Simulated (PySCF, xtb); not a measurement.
Al(Cl)2(OH)(MeCN) (C2H4AlCl2NO), SMILES CC#N.[OH][Al]([Cl])[Cl] (of its parts, which are bonded in the computed structure), neutral, multiplicity 1. Other conformers were not sampled.

Harmonic wavenumbers (cm⁻¹) from GFN2-xTB (xtb 6.7.1) at its own minimum, in rising order: 17, 25, 34, 110, 128, 173, 177, 180, 264, 298, 369, 374, 392, 420, 559, 876, 982, 985, 1020, 1353, 1387, 1388, 2391, 3013, 3014, 3017, 3830.

### Question
What does PBE-D3(BJ)/def2-SVP in PySCF give at its own minimum? (An estimate is asked for; the answer gives what the named calculation found.)

### Answer
22, 39, 51, 96, 135, 181, 185, 215, 222, 351, 405, 406, 431, 560, 610, 837, 981, 991, 993, 1327, 1375, 1376, 2370, 2987, 3089, 3090, 3819. Paired by order, the mean absolute difference is 31 cm⁻¹ and the zero-point energies are 38.3 and 38.8 kcal/mol.
